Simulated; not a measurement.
Consider the substitution at a C–C bond: `C[CH2][AlH][CH2]C` + `C[O][GeH]([OH])[Cl]` → `C[O][GeH]([Cl])[O]C` + `C[CH2][AlH][CH3]`.

Isolated molecules relaxed with PBE0-D4/def2-TZVP; ΔE leaves out vibrations. CCSD(T)/CBS is the MP2 limit (def2-TZVPP, def2-QZVPP) plus CCSD(T) − MP2 in def2-TZVPP, frozen cores. Functionals use def2-TZVPP. For Ge outer-core shells are correlated without core-valence functions, which leaves a few kJ/mol of doubt a bond. Scalar relativity is left out up to krypton. One conformer a species, not always the lowest.

`C[CH2][AlH][CH2]C`:

```xyz
16

C     0.514    0.338    1.949
C    -0.342   -0.876    1.595
Al   -0.921   -1.143   -0.263
C    -0.400   -0.048   -1.807
C     0.621    1.073   -1.624
H     1.454    0.349    1.391
H     0.771    0.366    3.012
H     0.002    1.276    1.718
H    -1.255   -0.888    2.207
H     0.176   -1.801    1.887
H    -1.908   -2.368   -0.544
H    -1.335    0.358   -2.220
H    -0.059   -0.749   -2.581
H     1.580    0.692   -1.264
H     0.819    1.608   -2.559
H     0.285    1.814   -0.894
```

`C[O][GeH]([OH])[Cl]`:

```xyz
10

C    -0.971    1.007   -0.896
O    -0.309    0.688    0.311
Ge    0.886   -0.600    0.376
O     1.251   -0.845    2.070
Cl   -0.027   -2.357   -0.469
H    -0.275    1.381   -1.657
H    -1.693    1.795   -0.676
H    -1.507    0.145   -1.306
H     2.186   -0.306   -0.367
H     0.460   -0.909    2.613
```

`C[O][GeH]([Cl])[O]C`:

```xyz
13

C    -1.873   -0.833   -1.080
O    -1.000    0.125   -0.519
Ge   -0.199   -0.165    1.018
Cl    0.750   -2.096    0.888
O     1.006    1.086    1.194
C     1.993    1.267    0.193
H    -2.758   -0.996   -0.453
H    -2.205   -0.448   -2.046
H    -1.375   -1.794   -1.239
H    -1.125   -0.130    2.231
H     2.628    0.381    0.092
H     1.543    1.494   -0.778
H     2.615    2.109    0.500
```

`C[CH2][AlH][CH3]`:

Z-matrix (Å, degrees):
```
C
C 1 1.528
H 1 1.094 2 111.7
H 1 1.094 2 111.7 3 119.3
H 1 1.094 2 112.4 3 -120.4
Al 2 1.962 1 116.9 3 -59.7
H 2 1.099 1 110.3 3 63.3
H 2 1.099 1 110.3 3 177.4
C 6 1.955 2 122.5 1 -0.1
H 6 1.596 2 118.5 1 179.9
H 9 1.096 6 110.7 2 -120.6
H 9 1.096 6 110.8 2 122.2
H 9 1.093 6 113.4 2 0.7
```

**Question.** Is it downhill or uphill in electronic energy at CCSD(T)/CBS, and by how much? (Best estimate.)

**Answer.** Computed: Uphill: ΔE = +35.4 kJ/mol.

**Question.** What do these levels give: PBE-D4, HF/def2-TZVPP, CCSD/def2-TZVPP, CCSD(T)/def2-TZVPP, HF/def2-QZVPP, HF/CBS(def2)? (Estimate.)

**Answer.** The calculation gave: PBE-D4 33.9, HF/def2-TZVPP 25.7, CCSD/def2-TZVPP 33.4, CCSD(T)/def2-TZVPP 33.6, HF/def2-QZVPP 25.5, HF/CBS(def2) 25.5 kJ/mol.

Largest T1 diagnostic among the species: 0.011.

In def2-TZVPP, CCSD(T) changes the Hartree–Fock value by +7.9 kJ/mol (the triples alone add +0.2 kJ/mol) and MP2 changes it by +11.8 kJ/mol.

Wall times of runs on species here (10 to 16 atoms): PBE-D4/def2-TZVPP single point (4 runs), 2 to 6.5 s each on 2 to 4 threads, plus one NVIDIA H100 GPU for one of the runs; PBE0-D4/def2-TZVPP single point (4 runs), 2 to 6.5 s each on 2 to 4 threads, plus one NVIDIA H100 GPU for one of the runs; MP2/def2-QZVPP single point (4 runs), 6 to 42 s each on 2 to 4 threads, plus one NVIDIA H100 GPU for one of the runs; PBE0-D4/def2-TZVP relaxation (4 runs), 24 to 50 s each on 2 to 4 threads, plus one NVIDIA H100 GPU for one of the runs; CCSD(T)/def2-TZVPP single point (4 runs), 11 s to 17 min each on 2 to 4 threads, plus one NVIDIA H100 GPU for one of the runs; PBE0-D4/def2-TZVP vibrational analysis (3 runs), 2 to 5 min each on 4 threads. They ran on various AMD EPYC, Arm Neoverse and Intel Xeon processors. The hosts and some GPUs were shared with other jobs. The program was a development build.
